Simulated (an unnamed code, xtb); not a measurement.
**Relative energy of two isomers of C4H3BrCl2**

Structure I: `ClCC#C[C@H](Cl)Br`, a singlet. Structure II: `Cl[C@@H](Br)C1=C[C@@H]1Cl`, a singlet. Both are isolated molecules in the gas phase, relaxed with r2SCAN-D4/def2-SVP, each in the lowest conformer that the search found.

I (Å):

```yaml
atoms:
  - { symbol: C, position_ang: [-1.1138, -1.3547, -1.2561] }
  - { symbol: C, position_ang: [-0.4073, -0.8381, -0.1072] }
  - { symbol: C, position_ang: [0.1770, -0.4087, 0.8699] }
  - { symbol: C, position_ang: [0.8815, 0.1098, 2.0081] }
  - { symbol: Br, position_ang: [-0.3449, 1.1378, 3.1761] }
  - { symbol: Cl, position_ang: [-0.3572, -0.8432, -2.8201] }
  - { symbol: Cl, position_ang: [1.7024, -1.1908, 2.9359] }
  - { symbol: H, position_ang: [-1.1238, -2.4553, -1.2506] }
  - { symbol: H, position_ang: [-2.1544, -0.9963, -1.2729] }
  - { symbol: H, position_ang: [1.6564, 0.8332, 1.7231] }
```

II (Å):

```xyz
10

C     0.5064   -0.0811   -1.3647
C    -0.1431    0.8073   -0.4024
C    -0.6780    1.9457   -0.0427
C    -0.5151    0.9317    1.0176
Br    0.6610    0.7620   -3.1247
Cl   -0.3806   -1.6400   -1.4445
Cl    0.7969    1.1249    2.2570
H     1.5325   -0.3162   -1.0490
H    -0.9767    2.9647   -0.2818
H    -1.3483    0.3818    1.4749
```

Quicker runs give these differences E(II) − E(I): GFN2-xTB +63.3 kJ/mol; HF/STO-3G +72.0 kJ/mol (at GFN2-xTB geometries); r2SCAN-D4/def2-SVP//GFN2-xTB +20.5 kJ/mol.

**Question.** Estimate E(II) − E(I) at the level CCSD(T)/def2-SVP + ΔMP2/def2-TZVPP.

**Answer.** Calculated at CCSD(T)/def2-SVP + ΔMP2/def2-TZVPP: E(II) − E(I) = +46.4 kJ/mol, so structure I lies lower.

Level by level:

| level | geometry | E(II) − E(I) (kJ/mol) | departure from the last row (kJ/mol) | job, with rough time for the two |
| --- | --- | --- | --- | --- |
| GFN2-xTB | GFN2-xTB | +63.3 | +16.9 | optimisation |
| HF/STO-3G | GFN2-xTB | +72.0 | +25.6 | single point, 0.52 s |
| r2SCAN-D4/def2-SVP//GFN2-xTB | GFN2-xTB | +20.5 | −26.0 | single point, 4.4 s |
| r2SCAN-D4/def2-SVP | r2SCAN-D4/def2-SVP | +21.3 | −25.1 | optimisation, 60 s |
| HF/def2-SVP | r2SCAN-D4/def2-SVP | +51.8 | +5.3 | part of the CCSD(T) run |
| MP2/def2-SVP | r2SCAN-D4/def2-SVP | +35.9 | −10.5 | part of the CCSD(T) run |
| CCSD(T)/def2-SVP | r2SCAN-D4/def2-SVP | +38.1 | −8.3 | single point |
| CCSD(T)/def2-SVP + ΔMP2/def2-TZVPP | r2SCAN-D4/def2-SVP | +46.4 |  | single point, 73 s |

As drawn, II has 1 C–C, 1 C=C in place of 1 C≡C. Structure I has no ring, II a 3-membered ring.

The levels shown agree on the order. The largest departure from CCSD(T)/def2-SVP + ΔMP2/def2-TZVPP is that of r2SCAN-D4/def2-SVP//GFN2-xTB, 26.0 kJ/mol. The last row adds to CCSD(T) the change of the MP2 difference between the two basis sets, here +8.3 kJ/mol.

With thermal terms from frequencies at re-optimised GFN2-xTB minima (ideal gas, soft modes damped towards free rotors, one conformer each, 298.15 K, 1 atm): the zero-point term adds 0.0 kJ/mol; ΔH is +44.9 and ΔG +50.1 kJ/mol.

The correlated steps freeze 23 core orbitals; the filled d shell of Br is correlated, in a basis made for valence electrons. Programs: unnamed code, xtb 6.7.1; the last row on 4 threads of Arm Neoverse V1 on a shared host.
